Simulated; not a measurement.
Reactions of `C#COC=N`.

Gas-phase electronic energies from the program, PBE0-D4/def2-TZVP geometries. CBS: MP2 limit from def2 TZ/QZ plus the TZ coupled-cluster correction, frozen cores. This one scheme is used for every species, atoms too. No spin–orbit coupling; open shells (•) take unrestricted orbitals. Spin–orbit coupling would lower the free atoms: a little for C, O. Each species was taken in one conformer, which may not be the lowest.

Question: Order these by ΔE at CCSD(T)/CBS, lowest first. (Best estimate.)
A. `C#COC=N` + H₂S → `N=CS` + `C#CO`
B. `C#COC=N` + `BN` → `N=CBN` + `C#CO`
C. `C#COC=N` → 3 C• + 3 H• + N• + O•
D. `C#COC=N` + CH₃OH → `C#COC` + `N=CO`
E. `C#COC=N` + `COC=O` → `C#CCOC=O` + `N=CO`

Answer: E (-20.5 kcal/mol), D (-7.4 kcal/mol), B (-5.2 kcal/mol), A (+0.4 kcal/mol), C (+817.7 kcal/mol).

Largest T1 diagnostic: 0.015, for `COC=O`.

Wall-clock times of runs on species here: PBE0-D4/def2-TZVP vibrational analysis (8 runs), 2.9 s to 1.8 min each. They ran on 2 to 4 threads of Arm Neoverse V1 or Arm Neoverse V2 (where recorded). Some shared hosts; development build.
